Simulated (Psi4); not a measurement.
aminoborane (H4BN), singlet, at a GFN2-xTB geometry. Base run: B3LYP/STO-3G (Psi4).

Geometry (Å):
```xyz
6

B     -0.7731     0.0381    -0.0061
N      0.6028    -0.0297     0.0048
H     -1.3895    -0.9579    -0.0262
H     -1.2888     1.0899     0.0051
H      1.2032     0.7780     0.0219
H      1.1211    -0.8925    -0.0036
```
All else is at Psi4's defaults (density fitting).
Base energy -80.99617 Eh.

Each row names what was changed in the base input (with any setting that the change needs).

| change | ΔE vs base (kcal/mol) | <S^2> | SCF cycles | dipole (D) |
|---|---|---|---|---|
| base | 0.000 | 0.000 | 6 | 2.22 |
| charge = 0; multiplicity = 3 | ? | ? | 9 | ? |
| charge = 1; multiplicity = 4 | 395.4 | 3.753 | 7 | - |
| charge = 0; multiplicity = 5 | 479.9 | 6.002 | 8 | 1.00 |
| charge = 2; multiplicity = 1 | 728.7 | 0.000 | 34 | - |
| charge = 1; multiplicity = 2 | ? | 0.752 | 8 | - |
| charge = -1; multiplicity = 2 | 173.1 | 0.752 | 8 | - |
| reference = unrestricted | 0.000 | 0.000 | 6 | 2.22 |

### Question
Fill in the missing entries.

### Answer

- charge = 0; multiplicity = 3, ΔE vs base (kcal/mol): 180.1
- charge = 0; multiplicity = 3, <S^2>: 2.006
- charge = 0; multiplicity = 3, dipole (D): 5.93
- charge = 1; multiplicity = 2, ΔE vs base (kcal/mol): 234.4

Open shells are given as the SCF converged; they aren't shown to be the lowest states, and a large step between rows can be another state.

All states are at the same geometry, so the differences are vertical. Another spin state of an ion may lie lower. Anions depend strongly on diffuse functions, and one that lies above the neutral species isn't bound at this level. A row whose <S^2> is well above S(S+1) is a mixture of spin states.
